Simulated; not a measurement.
A set of 12 reactions (ligand exchange), with CCSD(T)/CBS values in kJ/mol:

```
                                                                          reaction      ΔE
                                          `[OH][Ge][F]` + H–F → `[F][Ge][F]` + H₂O   -22.1
               `F[CH2][AlH][F]` + `C=C(O)[SiH3]` → `C=C([SiH3])[O][AlH][F]` + `CF`  -166.1
`FC[B](Cl)[GaH2]` + `[CH3][Al]([OH])[SeH]` → `[CH3][Al]([OH])[Se][GaH2]` + `FCBCl`  -158.8
          `[CH3][GeH]([F])[SiH2]F` + `OC(O)F` → `OC(F)O[SiH2]F` + `[CH3][GeH2][F]`  -111.0
                      `F[SiH2][CH](F)[SnH3]` + `CSS` → `CS[S][SnH3]` + `FC[SiH2]F`   -88.1
                 `O[SiH2][SiH2]P` + `CCN[SiH3]` → `CCN([SiH3])P` + `O[SiH2][SiH3]`    36.7
                         `C=C(S)[SiH2][SiH3]` + `BO` → `BO[SiH3]` + `C=C([SiH3])S`   -77.2
                                    `CO[SiH](C)[SeH]` + H–F → `CO[SiH](C)F` + H₂Se   -81.8
                        `[SiH3][Te]CCl` + `O=C(O)O` → `O=C(O)O[SiH3]` + `ClC[TeH]`   -21.7
                                `N[SiH2]O[SiH3]` + CH₃OH → `CO[SiH2]N` + `O[SiH3]`    17.1
                             `O[SiH]([SiH3])Cl` + CH₃OH → `CO[SiH](O)[SiH3]` + HCl    -0.4
                 `C#[C][GeH2][GaH][NH2]` + HCl → `C#[C][GeH2][Cl]` + `[NH2][GaH2]`   -24.9
```

Isolated molecules relaxed with PBE0-D4/def2-TZVP; ΔE leaves out vibrations. CCSD(T)/CBS adds triple-zeta CCSD(T) − MP2 to the extrapolated MP2 energy (def2 sets, frozen cores). This one scheme is used for every species. Functionals use def2-TZVPP. B3LYP here is the variant with VWN-RPA as its local correlation; programs differ in this. def2 core potentials past Kr. For Ga, Ge, Se, Sn, Te outer-core shells are correlated without core-valence functions, which leaves a few kJ/mol of doubt a bond. Scalar relativity is left out up to krypton. One conformer a species, not always the lowest. Close contacts that the SMILES don't draw, and that count in the energies: Ga···O 2.10 Å in `[CH3][Al]([OH])[Se][GaH2]`.

Task: Give the mean, mean absolute and largest difference (level minus CCSD(T)/CBS, kJ/mol) for: PBE-D4, r2SCAN-D4, PBE0-D4, B3LYP-D4, ωB97M-V, r2SCAN, HF/def2-TZVPP, CCSD/def2-TZVPP, CCSD(T)/def2-TZVPP, MP2/def2-QZVPP, SCS-MP2/def2-QZVPP, HF/CBS(def2), MP2/CBS(def2), CCSD/CBS(def2). (An estimate is asked.)

Result: the program gave:
```
             level   mean  mean absolute  largest
            PBE-D4    9.7           10.8     27.2
         r2SCAN-D4    0.5            3.9      7.6
           PBE0-D4    6.2            6.8     19.3
          B3LYP-D4   -0.8            3.0      8.4
           ωB97M-V   -2.0            3.6     -8.4
            r2SCAN    0.4            4.2     -8.9
     HF/def2-TZVPP  -13.5           14.6    -32.5
   CCSD/def2-TZVPP   -2.8            3.9    -10.4
CCSD(T)/def2-TZVPP   -1.6            2.7     -5.7
    MP2/def2-QZVPP   -2.7            4.5     -9.7
SCS-MP2/def2-QZVPP   -5.3            5.4    -12.9
      HF/CBS(def2)  -14.8           16.1    -35.2
     MP2/CBS(def2)   -1.6            4.8     -8.9
    CCSD/CBS(def2)   -1.2            1.9     -4.7
```

The largest T1 diagnostic in the set is 0.015, for `[F][Ge][F]` (customary mark 0.02).

CCSD(T)/CBS is a level of theory with its own doubt, and the functionals carry their triple-zeta basis error, so these figures describe this set and don't rank the functionals.

Wall-clock times of runs on species here (2 to 15 atoms): PBE-D4/def2-TZVPP single point (45 runs), 0.2 to 12 s each on 2 to 4 threads, plus one NVIDIA H100 GPU for 4 of the runs; B3LYP-D4/def2-TZVPP single point (45 runs), 0.25 to 15 s each on 2 to 4 threads, plus one NVIDIA H100 GPU for 4 of the runs; B97M-V/def2-TZVPP single point (35 runs), 0.45 to 21 s each on 2 to 4 threads, plus one NVIDIA H100 GPU for one of the runs; MP2/def2-QZVPP single point (35 runs), 2.8 to 51 s each on 2 to 4 threads, plus one NVIDIA H100 GPU for 6 of the runs; PBE0-D4/def2-TZVP relaxation (45 runs), 0.65 s to 1.7 min each on 2 to 4 threads, plus one NVIDIA H100 GPU for 7 of the runs; PBE0-D4/def2-TZVP vibrational analysis (35 runs), 0.8 s to 5.1 min each on 2 to 4 threads, plus one NVIDIA H100 GPU for one of the runs. They ran on various AMD EPYC, Arm Neoverse and Intel Xeon processors (where recorded). Some hosts and some GPUs were shared with other jobs. The program was a development build.
